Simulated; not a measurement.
Reactions of `P[SiH2][GaH2]`.

Computed with an electronic-structure code on PBE0-D4/def2-TZVP structures; ΔE is electronic, products minus reactants. CCSD(T)/CBS adds triple-zeta CCSD(T) − MP2 to the extrapolated MP2 energy (def2 sets, frozen cores). This one scheme is used for every species. Functionals use def2-TZVPP. For Ga, Se outer-core shells are correlated without core-valence functions, which leaves a few kJ/mol of doubt a bond. Scalar relativity is left out up to krypton. Each species was taken in one conformer, which may not be the lowest. Close contacts that the SMILES don't draw, and that count in the energies: Ga···O 2.10 Å in `[CH3][Al]([OH])[Se][GaH2]`.

```
                                                                          reaction  r2SCAN-D4 (eV)
                                 `P[SiH2][GaH2]` + CH₃NH₂ → `CN[SiH2][GaH2]` + PH₃           -0.14
                                     `P[SiH2][GaH2]` + H₂S → `S[SiH2][GaH2]` + PH₃           -0.35
       `P[SiH2][GaH2]` + `F[SiH2]N[SiH3]` → `F[SiH2][N]([SiH3])[GaH2]` + `[SiH3]P`           -0.43
                    `P[SiH2][GaH2]` + `[OH][AlH2]` → `[AlH2][O][GaH2]` + `[SiH3]P`           -0.66
                                  `P[SiH2][GaH2]` + CH₃OH → `CO[SiH2]P` + `[GaH3]`           -0.69
                                       `P[SiH2][GaH2]` + H₂ → `[SiH3]P` + `[GaH3]`            0.06
                   `P[SiH2][GaH2]` + `C#CO[SiH3]` → `[SiH3]OP` + `C#C[SiH2][GaH2]`           -0.80
                               `P[SiH2][GaH2]` + ethanol → `CCO[SiH2]P` + `[GaH3]`           -0.70
            `P[SiH2][GaH2]` + `[CH3][AlH][OH]` → `[CH3][AlH][O][SiH2][GaH2]` + PH₃           -0.73
`P[SiH2][GaH2]` + `[CH3][Al]([OH])[SeH]` → `[CH3][Al]([OH])[Se][GaH2]` + `[SiH3]P`           -1.42
```

Question: Give the CCSD(T)/CBS values in the same order. (Estimate.)

Answer: The calculation gave: -0.17, -0.33, -0.51, -0.66, -0.69, 0.04, -0.98, -0.70, -0.76, -1.42 eV.

Largest T1 diagnostic: 0.015, for `[AlH2][O][GaH2]`.

Wall times of runs on species here (2 to 14 atoms): PBE0-D4/def2-TZVPP single point (24 runs), 0.05 to 13 s each on 2 to 4 threads, plus one NVIDIA H100 GPU for 3 of the runs; PBE0-D4/def2-TZVP vibrational analysis (21 runs), 0.15 s to 3.6 min each on 2 to 4 threads, plus one NVIDIA H100 GPU for 4 of the runs. They ran on various AMD EPYC, Arm Neoverse and Intel Xeon processors (where recorded). Some hosts and some GPUs were shared, and the program was a development build.
